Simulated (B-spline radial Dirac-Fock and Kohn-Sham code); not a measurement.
## Cm⁵⁶⁺: scattering cross sections and density moments

System: the Cm⁵⁶⁺ ion, [Kr] 4d4.

Input file task.json (cfg lists n, l and occupation; rrms is the nuclear radius in fm):

```json
{"items": [{
  "Z": 96,
  "q": 56,
  "cfg": [[1, 0, 2], [2, 0, 2], [2, 1, 6], [3, 0, 2], [3, 1, 6], [3, 2, 10], [4, 0, 2], [4, 1, 6], [4, 2, 4]],
  "A": 247,
  "rrms": 5.8153,
  "do": ["scatter"],
  "s": [0.0, 0.05, 0.06, 0.08, 0.09, 0.11, 0.13, 0.16, 0.19, 0.22, 0.26, 0.31, 0.37, 0.44, 0.53, 0.63, 0.75, 0.89, 1.06, 1.27, 1.51, 1.79, 2.14],
  "pz": [0, 0.1, 0.13, 0.18, 0.24, 0.31, 0.42, 0.56, 0.74, 0.99, 1.3, 1.8, 2.3, 3.1, 4.1, 5.5, 7.4, 9.8, 13.0, 17.0, 23.0],
  "hv_scatter": [1000, 8047.8, 10000, 17479.3, 20000, 200000, 500000, 1000000]
}]}
```

Run with: `python xray_run.py task.json out`

The computed values come from a B-spline atomic structure program: configuration-average Dirac-Fock orbitals.

- Sum of ⟨r⟩: 6.278 bohr
- Sum of ⟨r²⟩: 1.528 bohr²
- Sum of ⟨1/r⟩: 737.59 per bohr
- Langevin diamagnetic susceptibility: -1.21 × 10⁻⁶ cm³/mol
- Lamb shielding (α²/3)Σ⟨1/r⟩: 13090 ppm

Coherent scattering is the Thomson cross section weighted by f₀², without anomalous dispersion; incoherent scattering is Klein-Nishina weighted by S. The Lamb formula is the non-relativistic shielding expression. Electron correlation is left out. A dash stands where the photon energy is too low for the impulse approximation behind that column.

| hν (keV) | coherent (b) | incoherent (b) | incoherent per electron (b) |
| --- | --- | --- | --- |
| 1 | 1062 | – | – |
| 8.0478 | 951.0 | – | – |
| 10 | 898.8 | – | – |
| 17.4793 | 682.9 | 4.023 | 0.101 |
| 20 | 617.2 | 4.745 | 0.119 |
| 200 | 26.71 | 13.39 | 0.335 |
| 500 | 5.187 | 10.82 | 0.270 |
| 1000 | 1.397 | 8.213 | 0.205 |

Incoherent scattering overtakes coherent scattering between 200 and 500 keV.
